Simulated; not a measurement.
All-electron atom: Th in [Rn] 5f1 6d1 7s2 (not the ground configuration). All-electron calculation, scalar-relativistic Kohn-Sham, PBE, spin-polarised, spherical densities, finite nucleus; open shells are filled with parallel spins first (spin-orbit coupling, left out, can overturn this in heavy ions); Fermi nuclear charge, rms radius 5.7848 fm. Program: a radial shooting solver on a logarithmic mesh with Libxc functionals.

Normalised radial functions P(r) = r R(r), r in bohr:

r	5f down
0.003279	0.0000
0.004516	0.0000
0.006219	0.0000
0.008564	0.0000
0.01189	0.0002
0.01637	0.0005
0.02255	0.0015
0.03105	0.0045
0.04276	0.0125
0.05888	0.0322
0.08109	0.0747
0.1126	0.1544
0.155	0.2633
0.2135	0.3558
0.294	0.3388
0.4049	0.1341
0.5575	-0.2271
0.774	-0.5965
1.066	-0.7780
1.468	-0.7420
2.021	-0.5688
2.784	-0.3663
3.834	-0.2106
5.322	-0.1077
7.329	-0.0486
10.09	-0.0181
13.9	-0.0050

5f down (empty): eigenvalue -0.864 eV, 1 radial node at r = 0.461 bohr, <r> = 1.81 bohr, 90 % of the charge inside 3.09 bohr.

Timing: the run behind this took 0.41 s (wall time) on one thread (processor not recorded).
